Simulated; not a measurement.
Results of a calculation; reference values are marked as such.
Ge II, configuration [Ar] 3d10 4p1 5p2 (not the ground configuration). Level of theory: scalar-relativistic Kohn-Sham, MS2 meta-GGA, spin-polarised, spherical densities, finite nucleus; open shells are filled with parallel spins first; meta-GGA in the generalised Kohn-Sham scheme; Fermi nuclear charge, rms radius 4.0742 fm (a radial shooting solver on a logarithmic mesh with Libxc functionals).

Normalised radial functions P(r) = r R(r), r in bohr:

r         3s down    3p up    5p up
0.005874   0.2224   0.0127   0.0017
0.006838   0.2493   0.0168   0.0022
0.007897   0.2764   0.0218   0.0028
0.009194   0.3061   0.0287   0.0037
0.01062    0.3347   0.0372   0.0048
0.01226    0.3626   0.0479   0.0063
0.01428    0.3901   0.0624   0.0081
0.01649    0.4125   0.0799   0.0104
0.01904    0.4292   0.1017   0.0133
0.02217    0.4378   0.1304   0.0170
0.0256     0.4342   0.1637   0.0214
0.0298     0.4144   0.2064   0.0269
0.03442    0.3767   0.2544   0.0332
0.03975    0.3174   0.3100   0.0404
0.04627    0.2286   0.3765   0.0490
0.05344    0.1183   0.4455   0.0579
0.06221   -0.0240   0.5215   0.0677
0.07185   -0.1784   0.5914   0.0767
0.08297   -0.3425   0.6527   0.0844
0.0966    -0.5110   0.6983   0.0898
0.1116    -0.6468   0.7122   0.0910
0.1288    -0.7367   0.6858   0.0867
0.15      -0.7567   0.6025   0.0746
0.1732    -0.6846   0.4623   0.0550
0.2017    -0.5007   0.2470   0.0254
0.2329    -0.2267  -0.0154  -0.0101
0.269      0.1223  -0.3172  -0.0499
0.3131     0.5285  -0.6478  -0.0917
0.3616     0.8960  -0.9372  -0.1250
0.4176     1.1926  -1.1676  -0.1462
0.4862     1.3810  -1.3144  -0.1491
0.5615     1.4177  -1.3450  -0.1299
0.6536     1.3146  -1.2659  -0.0860
0.7549     1.1157  -1.1064  -0.0247
0.8718     0.8652  -0.8969   0.0504
1.015      0.5976  -0.6610   0.1357
1.172      0.3806  -0.4556   0.2093
1.364      0.2105  -0.2795   0.2659
1.576      0.1063  -0.1590   0.2868
1.82       0.0469  -0.0811   0.2653
2.119      0.0168  -0.0347   0.1907
2.447      0.0053  -0.0133   0.0740
2.826      0.0014  -0.0043  -0.0743
3.29       0.0003  -0.0011  -0.2429
3.799      0.0000  -0.0002  -0.3868
4.423      0.0000  0.0000  -0.4901
5.108      0.0000  0.0000  -0.5222
5.899      0.0000  0.0000  -0.4791
6.867      0.0000  0.0000  -0.3684
7.931      0.0000  0.0000  -0.2464
9.159      0.0000  0.0000  -0.1426
10.66      0.0000  0.0000  -0.0673
12.31      0.0000  0.0000  -0.0274
14.34      0.0000  0.0000  -0.0086
16.56      0.0000  0.0000  -0.0023

3s down: eigenvalue -196.06 eV, 2 radial nodes at r = 0.0607, 0.256 bohr, <r> = 0.622 bohr, 90 % of the charge inside 0.928 bohr. 3p up: eigenvalue -141.23 eV, 1 radial node at r = 0.231 bohr, <r> = 0.646 bohr, 90 % of the charge inside 0.991 bohr. 5p up: eigenvalue -6.529 eV, 3 radial nodes at r = 0.224, 0.793, 2.64 bohr, <r> = 5.30 bohr, 90 % of the charge inside 7.47 bohr.

The calculation behind this took 0.11 s on one thread (processor not recorded).
